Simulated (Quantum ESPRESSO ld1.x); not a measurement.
The numbers below are computed, except where a source is named.
One sound ld1.x (Quantum ESPRESSO 7.5) input for neutral fermium gives E = -34716.880 hartree in 30 iterations:

```
 &input
    zed=100.0,
    iswitch=1,
    rel=1,
    dft='PZ',
    config='[Rn] 5f12 7s2',
    prefix='ld1',
    max_out_wfc=37,
    file_charge='ld1.rho',
 /
```

Changed or added lines, one case at a time, and what came of them:

- lsd=2: refused. The program stops in ld1_readin with "lsd not correct": lsd takes 0 or 1.
- config='[Rn] 5f12 7s2 7s4': refused. The program stops in el_config with "wrong occupancy:4": an s shell holds at most 2 electrons.
- beta=2.0: not converged. The potential oscillates and the cycle does not converge; the default beta = 0.2 does.
- dx=0.06: inaccurate. The radial step is too large to integrate the orbitals; the run ends without a warning, but the energy is off by -0.09201 hartree against the default mesh.
- rel=2 lsd=1: refused. The program stops in ld1_readin with "local spin density and spin-orbit not allowed": spin polarisation goes with rel = 0 or 1 alone.
- lsd=1 dft='BLYP': silently wrong. The run ends normally, but in this build (ld1.x 7.5) Etot and Exc of a spin-polarised run lack the gradient corrections of exchange and correlation and come out near their LSDA values (nitrogen, PBE: -54.132 hartree against -54.536 from two other codes). The eigenvalues and orbitals are those of the GGA; the energies must not be used.
- relativistic=1: refused. The program stops in ld1_readin with "reading input namelist": the namelist holds a keyword that &input does not know.
